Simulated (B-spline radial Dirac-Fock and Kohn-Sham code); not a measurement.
**Photoelectron lines of No²⁺ at 6900 eV**

System: the No²⁺ ion, [Rn] 5f14.

The run's input, task.json:

```json
{"items": [{
  "Z": 102,
  "q": 2,
  "cfg": [[1, 0, 2], [2, 0, 2], [2, 1, 6], [3, 0, 2], [3, 1, 6], [3, 2, 10], [4, 0, 2], [4, 1, 6], [4, 2, 10], [4, 3, 14], [5, 0, 2], [5, 1, 6], [5, 2, 10], [5, 3, 14], [6, 0, 2], [6, 1, 6]],
  "A": 259,
  "rrms": 5.8989,
  "do": ["binding", "quiet", "photo"],
  "hv": [29.3, 38.7, 52.9, 56.4, 88.8, 215.0, 286.0, 538.0, 685.0, 775.0, 792.0, 1130.0, 1150.0, 2030.0, 4810.0, 6900.0, 9640.0, 10100.0, 13000.0, 18100.0, 26000.0, 33700.0, 84400.0, 98500.0]
}]}
```

Command: `python xray_run.py task.json out`

These are calculated numbers from a radial B-spline solver; the model is Dirac-Hartree-Slater photoionisation with all multipoles and Dirac-Fock thresholds. The asymmetry parameter β is from the dipole term alone. Kinetic energies are from the vacuum level.

```tsv
subshell	electrons	binding (eV)	kinetic (eV)	σ (kb)	β
3p3/2	4	5731.8	1168.2	39.4	1.08
3d3/2	4	5050.4	1849.6	54.7	0.95
3d5/2	6	4764.8	2135.2	?	?
4s	2	2123.0	4777.0	3.56	1.60
4p1/2	2	1914.9	4985.1	4.67	1.65
4p3/2	4	1493.4	5406.6	11.1	1.63
4d3/2	4	1168.6	5731.4	10.7	1.40
4d5/2	6	1094.6	5805.4	14.0	1.36
4f5/2	6	665.5	6234.5	4.17	1.02
4f7/2	8	645.2	6254.8	5.02	0.98
5s	2	513.8	6386.2	1.08	1.64
5p1/2	2	425.6	6474.4	1.33	1.71
5p3/2	4	316.9	6583.1	2.91	1.69
5d3/2	4	187.0	6713.0	2.31	1.45
5d5/2	6	170.8	6729.2	2.95	1.38
5f5/2	6	26.14	6873.9	0.541	1.02
5f7/2	8	23.88	6876.1	0.630	0.97
6s	2	88.08	6811.9	0.221	1.64
6p1/2	2	59.55	6840.4	0.227	1.73
6p3/2	4	41.97	6858.0	0.412	1.70
```

Question: What are σ and β for 3d5/2?

Answer: σ = 71.4 kb, the largest of all subshells and 31 % of the total, and β = 1.13.

Run: 7.2 s of CPU time on 1 thread of Neoverse-V1 (shared host), peak memory 0.50 GiB.
